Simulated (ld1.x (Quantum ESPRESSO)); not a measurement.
**Scattering properties, TM semilocal potential for Yb (Z = 70)**

```
Element                 : ytterbium
Generator               : ld1.x (Quantum ESPRESSO) 7.5
Type                    : norm-conserving Troullier–Martins (semilocal form)
Functional              : revPBE
Relativity              : scalar-relativistic
Frozen core             : [Xe]
Valence charge          : 16
Reference configuration : 4f14 5d1 6s1 6p0
Partial waves           : 6s (bound): rc 2.40 bohr; 5d (bound): rc 2.35 bohr; 4f (bound): rc 0.85 bohr; 6p (bound, empty): rc 4.30 bohr
Local potential         : the p channel
Core correction         : a·sin(br)/r model core inside 0.45 bohr
```

The phase is arctan(r·u′/u) with u = r·R(r), unwrapped; energies in Ry, scanned from -2 to 5 Ry. A pole is an energy at which the radial function vanishes at the test radius. The pseudo phase is shifted by a multiple of π to meet the all-electron one at the reference energy, and phase errors are pseudo minus all-electron; the curves can meet again beyond the range given. Levels narrower than the energy grid can be missing from the lists of poles.

| channel | radius (bohr) | reference energy (Ry) | poles, all-electron | poles, pseudo | unbroken range about the reference energy with phases within 0.05 rad | phase error 1 Ry above the reference energy (rad) |
| --- | --- | --- | --- | --- | --- | --- |
| s | 4.63 | -0.29 | 0.06, 2.51 | 0.05, 1.49, 3.38 | below 0.6 | -0.129 |
| p | 4.63 | -0.09 | -2.00, 0.63, 3.30 | 0.60, 2.62 | -2.0 to 1.1 | -0.027 |
| d | 4.63 | -0.05 | 0.12, 1.79, 4.75 | 0.12, 1.78, 4.71 | below 3.0 | -0.002 |
| f | 4.63 | -0.21 | 1.48, 3.70 | 1.48, 3.71 | below 5.0 | +0.001 |

A Bessel basis up to 400 Ry misses an occupied level by 0.05 Ry, so cutoffs and ghosts were not judged.

Phases in the p channel:

```json
{"E (Ry)": "-2.00", "all-electron": "-1.567", "pseudo": "-1.734"}
{"E (Ry)": "-1.52", "all-electron": "-1.762", "pseudo": "-1.763"}
{"E (Ry)": "-1.04", "all-electron": "-1.813", "pseudo": "-1.815"}
{"E (Ry)": "-0.56", "all-electron": "-1.946", "pseudo": "-1.947"}
{"E (Ry)": "-0.08", "all-electron": "-3.087", "pseudo": "-3.087"}
{"E (Ry)": "0.40", "all-electron": "-4.603", "pseudo": "-4.611"}
{"E (Ry)": "0.88", "all-electron": "-4.794", "pseudo": "-4.819"}
{"E (Ry)": "1.36", "all-electron": "-4.991", "pseudo": "-5.207"}
{"E (Ry)": "1.84", "all-electron": "-6.602", "pseudo": "-7.551"}
{"E (Ry)": "2.32", "all-electron": "-7.654", "pseudo": "-7.794"}
{"E (Ry)": "2.80", "all-electron": "-7.789", "pseudo": "-7.883"}
{"E (Ry)": "3.28", "all-electron": "-7.851", "pseudo": "-7.980"}
{"E (Ry)": "3.76", "all-electron": "-7.902", "pseudo": "-8.404"}
{"E (Ry)": "4.24", "all-electron": "-7.965", "pseudo": "-10.730"}
{"E (Ry)": "4.72", "all-electron": "-8.122", "pseudo": "-10.913"}
```

Cost: the calculation behind this took 2.3 s of wall time on one thread (processor not recorded).
